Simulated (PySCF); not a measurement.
Someone meant to run M062X/def2-SV(P) run with PySCF on acetamide (C2H5NO), singlet, at a GFN2-xTB geometry.

PySCF was given this input:
```python
from pyscf import gto, scf, dft

mol = gto.M(
    atom='''
O     0.423788    1.313354   -0.109836
C     0.078837    0.159624   -0.013024
N     0.973498   -0.854778    0.086367
C    -1.363696   -0.299149    0.009924
H     0.689990   -1.814131    0.166908
H    -2.017251    0.563523   -0.073322
H    -1.551838   -0.975164   -0.821075
H    -1.572827   -0.821031    0.940975
H     1.956287   -0.639434    0.079237
''',
    basis='def2-sv(p)',
    charge=0,
    spin=0,
    verbose=3,
)

mf = dft.RKS(mol)
mf.func = 'm062x'
mf.kernel()
```

It wrote (shortened):

```
<class 'pyscf.dft.rks.RKS'> does not have attributes  func
converged SCF energy = -207.331360906313
```

**Question.** Diagnose this run.

**Answer.** The functional was set on a name that is no attribute, so the default LDA ran. The run ends without an error, but with the wrong result: -207.33136 Eh against -208.94510 Eh for the correct input (1012.6 kcal/mol). Signs: functional in use LDA,VWN in place of m062x. Mend: mf.xc.
```diff
 mf = dft.RKS(mol)
-mf.func = 'm062x'
+mf.xc = 'm062x'
 mf.kernel()
```
